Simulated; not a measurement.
Reactions of CH$_{7}$NOSi$_{2}$, SMILES `N=C([SiH3])O[SiH3]`.

Isolated molecules relaxed with PBE0-D4/def2-TZVP; ΔE leaves out vibrations. CBS: MP2 limit from def2 TZ/QZ plus the TZ coupled-cluster correction, frozen cores. This one scheme is used for every species, atoms too. DFT in def2-TZVPP. Open shells (•) are unrestricted, without spin–orbit coupling. Spin–orbit coupling would lower the free atoms: a little for C, O, Si. For Ga outer-core shells are correlated without core-valence functions, so the limit isn't a true one: a few kJ/mol of doubt a bond, and 10 to 20 or more in all where bonds break to atoms. Scalar relativity is left out up to krypton. One conformer a species, not always the lowest.

```tsv
reaction	CCSD(T)/CBS(def2) (eV)
`N=C([SiH3])O[SiH3]` → C• + 7 H• + N• + O• + 2 Si•	43.15
`N=C([SiH3])O[SiH3]` + H–F → `N=C(F)O[SiH3]` + SiH₄	0.58
`N=C([SiH3])O[SiH3]` → `C=N[SiH2][SiH2]O`	-0.46
`N=C([SiH3])O[SiH3]` → `N=C(O)[SiH3]` + `[SiH2]`	3.30
`N=C([SiH3])O[SiH3]` + H₂O → `N=C(O)[SiH3]` + silanol	0.01
`N=C([SiH3])O[SiH3]` + `[OH][Ga]([F])[F]` → `[F][Ga]([F])[O][SiH3]` + `N=C(O)[SiH3]`	?
`N=C([SiH3])O[SiH3]` + `OC(F)(F)F` → `FC(F)(F)O[SiH3]` + `N=C(O)[SiH3]`	?
`N=C([SiH3])O[SiH3]` → `N[SiH2]C1O[SiH2]1`	0.02
`N=C([SiH3])O[SiH3]` + `N=CCF` → `FC/C=N\[SiH3]` + `N=C(O)[SiH3]`	?
`N=C([SiH3])O[SiH3]` + H₂ → `N=C[SiH3]` + silanol	-0.23
```

Q: Fill in the missing values. (An estimate is asked.)

A: Computed: `N=C([SiH3])O[SiH3]` + `[OH][Ga]([F])[F]` → `[F][Ga]([F])[O][SiH3]` + `N=C(O)[SiH3]`: -0.14 eV; `N=C([SiH3])O[SiH3]` + `OC(F)(F)F` → `FC(F)(F)O[SiH3]` + `N=C(O)[SiH3]`: -0.01 eV; `N=C([SiH3])O[SiH3]` + `N=CCF` → `FC/C=N\[SiH3]` + `N=C(O)[SiH3]`: +0.61 eV.

Largest T1 diagnostic: 0.015, for `[OH][Ga]([F])[F]`.

Wall times of runs on species here (2 to 12 atoms): PBE0-D4/def2-TZVPP single point (18 runs), 0.05 to 7.5 s each; PBE0-D4/def2-TZVP relaxation (18 runs), 0.15 to 96 s each; CCSD(T)/def2-TZVPP single point (18 runs), 0.1 s to 3.4 min each; PBE0-D4/def2-TZVP vibrational analysis (16 runs), 0.15 s to 10 min each. They ran on 2 to 4 threads of various Arm Neoverse and Intel Xeon processors (where recorded). Some hosts were shared, so the times are rough. The program was a development build.
